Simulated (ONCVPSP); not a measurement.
# PBE ONCV dataset for iron (Fe), scalar-relativistic all-electron reference.

```
Element                 : iron (Fe)
Generator               : ONCVPSP 4.0.1
Type                    : optimised norm-conserving Vanderbilt (ONCV)
Functional              : PBE
Relativity              : scalar-relativistic
Frozen core             : [Ne] 3s2
Valence charge          : 14
Reference configuration : 3p6 3d6 4s1.75 4p0.25
Partial waves           : 4s: rc 2.15 bohr, ncon 4, nbas 7, qcut 3.3 1/bohr, 2 projectors, debl 0.5 Ha; 3p+4p: rc 1.50 bohr, ncon 3, nbas 7, qcut 7.1 1/bohr, 3 projectors, debl 3.1 Ha; 3d: rc 0.85 bohr, ncon 4, nbas 7, qcut 12.6 1/bohr, 2 projectors, debl 1.6 Ha; f scattering state at 0.06 Ha: rc 1.65 bohr, ncon 4, nbas 8, qcut 7.8 1/bohr, 2 projectors, debl 1.4 Ha
Local potential         : polynomial inside 0.60 bohr (lpopt 5, dvloc0 1 Ha)
Core correction         : Teter function, fcfact 2.5, rcfact 1.05
```

Results:

| Item | Value |
| --- | --- |
| Cutoffs needed | 191 Ha and 242 Ha (the cutoffs (Ha) at which the residual kinetic energy of the hardest occupied pseudo-wave falls to 1 and 0.1 mHa per electron) |
| Ghost test | ghosts flagged at negative energy: s at -315.7 eV; GHOST(+) flagged for s at 69.0 eV, f at 103.4 eV; a true bound ghost makes a file unfit for plane-wave use |
| Configuration tests | 2 of 4 tests not solved or not reliable |
| rms error of d²Exc/dni dnj | 2.81 mHa without and 2.63 mHa with the model core |

Generation and tests took about 4.8 s on one core of a shared server CPU.
